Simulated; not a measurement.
Problem. Method: scalar-relativistic Kohn-Sham, PBE, spin-polarised, spherical densities, finite nucleus; open shells are filled with parallel spins first (spin-orbit coupling, left out, can overturn this in heavy ions); Fermi nuclear charge, rms radius of each element as measured or else 0.836 A^(1/3) + 0.57 fm; computed with a radial shooting solver on a logarithmic mesh with Libxc functionals. Each species is in its NIST ground configuration. Rank Fr, Pa, Ra, Tl, At, U, Rn, Bi, Pb, Th, Po, Ac by Delta-SCF ionisation energy (eV), largest first.

Solution. Rn 11.588, At 9.950, Bi 8.533, Po 8.219, Pb 6.988, Th 6.530, U 5.726, Pa 5.658, Tl 5.319, Ra 5.290, Ac 5.238, Fr 4.150.

Time and hardware: 24 timed runs behind this took 0.31 to 0.37 s of wall time each (median 0.33 s), on one thread (processor not recorded).
